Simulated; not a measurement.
Q: Method: scalar-relativistic Kohn-Sham, LDA (Slater exchange, Perdew-Wang correlation), spin-polarised, spherical densities, finite nucleus; open shells are filled with parallel spins first (spin-orbit coupling, left out, can overturn this in heavy ions); Fermi nuclear charge, rms radius of each element as measured or else 0.836 A^(1/3) + 0.57 fm; computed with a radial shooting solver on a logarithmic mesh with Libxc functionals. Response by self-consistent Sternheimer equations with the Hartree and adiabatic LDA kernel, the relativistic mass of each level held fixed and spin-orbit coupling left out. For heavy and open-shell atoms this level of theory can miss by tens of per cent. Estimate the static dipole polarisabilities of Bh3+ ([Rn] 5f14 6d4) and Hg3+ ([Xe] 4f14 5d9) and the C6 coefficients of the three pairs.

A: alpha = 10.63 and 5.742 bohr^3; C6 = 75.20 (Bh3+-Bh3+), 49.89 (Bh3+-Hg3+), 33.76 (Hg3+-Hg3+) hartree bohr^6.

Cost: of two timed runs behind this, the shorter needed 1.7 s of wall time and the longer 2.2 s, on one thread (processor not recorded).
